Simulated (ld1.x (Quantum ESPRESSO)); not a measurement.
PBE RRKJ dataset for bismuth, scalar-relativistic all-electron reference.

ld1.x (Quantum ESPRESSO) 7.5 input, shortened:

```
&input
   title='Bi', zed=83., rel=1, dft='PBE', iswitch=3,
   config='[Xe] 4f14 5d10 6s2 6p3'
 /
 &inputp
   pseudotype=2, tm=.false., lloc=1,
   nlcc=.false.
 /
2
6S  1  0   2.00   0.00  1.55  1.55  0.0
6P  2  1   3.00   0.00  2.60  2.60  0.0
 &test
   configts(1)='6s2 6p3'
 /
```

All-electron outer shells of the reference configuration (PBE, scalar-relativistic, ld1.x):

```csv
shell,level (eV),outermost node (bohr),outermost maximum (bohr)
5p,-95.86,0.48,0.86
5d,-27.08,0.51,1.03
6s,-14.48,0.98,1.88
6p,-4.57,1.14,2.44
```

Is a potential produced?

No. ld1.x (Quantum ESPRESSO) 7.5 stopped with "compute_chi: n is too large": the Bessel-function wave could not be built (negative determinant in compute_phi), and the routine for χ then failed on it.

Cost: the run behind this lasted 0.14 s of wall time on one thread (processor not recorded).
